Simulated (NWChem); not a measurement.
System: C₂HCl₂ cation

```xyz
5

Cl     0.2599    -2.0800     0.0000
C     -0.2427    -0.6026     0.0000
C     -0.6789     0.6214     0.0000
Cl     0.3247     1.9804     0.0000
H     -1.7783     0.7561     0.0000
```
Atoms are numbered in this order, from 1.

Computed with NWChem. Geometry: optimised at PBE0/def2-SVP. Level: PBE0/def2-SVP with SMD (1 M gas to 1 M solution), gas-phase geometry. Reactions with the solvent are ignored.

Predict the results for solvent 1,4-dioxane. Quantities: solvation free energy (kcal/mol); cavity-dispersion-structure term (kcal/mol).


```json
{
  "solvation free energy (kcal/mol)": "-33.0",
  "cavity-dispersion-structure term (kcal/mol)": "-0.1"
}
```
